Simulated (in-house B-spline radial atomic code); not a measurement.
Atomic self-consistent-field run: At⁷⁺. Computed with a B-spline radial code for spherical atoms: scalar-relativistic (X2C) LC-wPBE, spin-polarised, spherical fractional occupations, exact exchange averaged over the configuration, Fermi nucleus of rms radius 5.53912 fm.

Command:
```bash
python run_scf.py task.json out
```
Settings (nuclear radius in fm, mass in u):
```
Z                85
configuration    [Xe] 4f14 5d10
hamiltonian      x2c
method           lc_wpbe
spin_polarised   True
nucleus          fermi
rms_radius       5.53912
atomic_mass      209.98715
speed_of_light   137.035999084
exact_exchange   averaged over the configuration
```

Output (hartree, bohr):
```
 radial grid: 66 intervals, B-splines of order 8, outer radius 18.8312 bohr

 iter        energy (Eh)    residual
    1      -22852.961733    9.97e-01
    2      -22860.371188    3.41e-01
    3      -22862.396384    8.47e-02
    4      -22862.485428    2.78e-02
    5      -22862.496967    9.01e-03
    6      -22862.498054    5.39e-04
    7      -22862.498056    3.69e-04
    8      -22862.498058    7.87e-06
    9      -22862.498058    1.27e-06
   10      -22862.498058    2.93e-08

 total energy                    -22862.49806
 kinetic                           26992.3218
 electron-nucleus                 -57945.2703
 Hartree                            8508.7907
 exact exchange                      -17.3425
 exchange-correlation               -400.9977

 orbital      occ     eigenvalue          <r>       <r^2>       <1/r>       r_max
 1s up      1.000     -3512.8327    0.0143959 0.000295585     121.221    0.008266
 1s down    1.000     -3512.8327    0.0143959 0.000295585     121.221    0.008266
 2s up      1.000      -639.4729    0.0633708  0.00482572     28.6992     0.05412
 2s down    1.000      -639.4729    0.0633708  0.00482572     28.6992     0.05412
 2p up      3.000      -547.6773    0.0580979  0.00414858     22.3041      0.0448
 2p down    3.000      -547.6773    0.0580979  0.00414858     22.3041      0.0448
 3s up      1.000      -158.6425     0.165287   0.0314083     10.2329      0.1534
 3s down    1.000      -158.6425     0.165287   0.0314083     10.2329      0.1534
 3p up      3.000      -132.4415     0.167452   0.0326405     8.55835      0.1537
 3p down    3.000      -132.4415     0.167452   0.0326405     8.55835      0.1537
 3d up      5.000      -105.4729     0.152755   0.0273052      7.8451      0.1256
 3d down    5.000      -105.4729     0.152755   0.0273052      7.8451      0.1256
 4s up      1.000       -39.9702     0.363203    0.149038     4.28375      0.3441
 4s down    1.000       -39.9702     0.363203    0.149038     4.28375      0.3441
 4p up      3.000       -31.3275     0.387081    0.170366     3.67201       0.363
 4p down    3.000       -31.3275     0.387081    0.170366     3.67201       0.363
 4d up      5.000       -21.2984     0.406352    0.190439     3.26444      0.3689
 4d down    5.000       -21.2984     0.406352    0.190439     3.26444      0.3689
 5s up      1.000       -10.1802     0.788976    0.696347     1.79724      0.7376
 5s down    1.000       -10.1802     0.788976    0.696347     1.79724      0.7376
 5p up      3.000        -7.6607     0.888584     0.88685     1.51898       0.818
 5p down    3.000        -7.6607     0.888584     0.88685     1.51898       0.818
 4f up      7.000       -10.5187     0.417586    0.206912     2.88339      0.3278
 4f down    7.000       -10.5187     0.417586    0.206912     2.88339      0.3278
 5d up      5.000        -4.7187      1.08196     1.32888      1.2089      0.9573
 5d down    5.000        -4.7187      1.08196     1.32888      1.2089      0.9573
```

Cost of the run: 2.1 s on 1 thread of Intel(R) Xeon(R) Platinum 8488C, on a shared host.

One-electron X2C: radii and densities carry no picture-change correction, so inner-shell <1/r> comes out high (for 1s by about 2 % at Z = 33, 5 % at 54, 10 % at 75, 30 % at 118) and <r> low.
